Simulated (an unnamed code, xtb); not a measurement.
## C3H9FGeSi: 4 structures ranked

4 gas-phase structures of C3H9FGeSi, from a drawn sample of its isomers (lower ones may exist). Each was relaxed with GFN2-xTB; where two conformers were screened, the lower at r2SCAN-D4/def2-SVP is listed:

A. `C=C[SiH2][CH2][GeH2][F]`, a singlet
B. `F[Si@@H]1C[CH2][GeH2][CH2]1`, a singlet
C. `[F][GeH2][C@@H]1CC[SiH2]1`, a singlet
D. `[CH3][Ge]1([F])[CH2][SiH2][CH2]1`, a singlet

Make a reasoned guess at their ranking by r2SCAN-D4/def2-SVP single-point energy.

Calculated order at r2SCAN-D4/def2-SVP: B (0.0), D (75.9), A (181.1), C (185.0) kJ/mol. Less than 1 kcal/mol parts A and C, so the order within that pair means little.

Energies above the lowest of each column, in kJ/mol; the last columns are at PBE-D3(BJ)/def2-SVP geometries and were run for some of them only (a dash: not run or not comparable):

```
structure  GFN2-xTB  HF/STO-3G  r2SCAN-D4/def2-SVP  PBE-D3(BJ)/def2-SVP  CCSD(T)/def2-SVP + ΔMP2/def2-TZVPP
        B       0.0        0.0                 0.0                  0.0                                 0.0
        D      85.3      104.0                75.9                 65.5                                72.5
        A     122.2      260.7               181.1                168.5                               169.1
        C      69.8      194.4               185.0                    –                                   –
```

Every level run on B puts it lowest or level with the lowest. Flexible structures stand in one conformer each, not always the lowest. Frequencies (GFN2-xTB) were run for A, B, D alone. The ΔMP2 step shifts differences by up to 21.1 kJ/mol, which makes them less sure. ΔMP2 is the change of the MP2 energy from the smaller to the larger basis.

Over these structures GFN2-xTB departs from r2SCAN-D4/def2-SVP by 45.9 kJ/mol on average once a common shift is removed. The r2SCAN-D4/def2-SVP energy: about 2.6 s on a shared host (unnamed code).

Hardware used for the timed runs behind this: 4 threads of Arm Neoverse V1. The machines were shared, and the unnamed code was a development build.
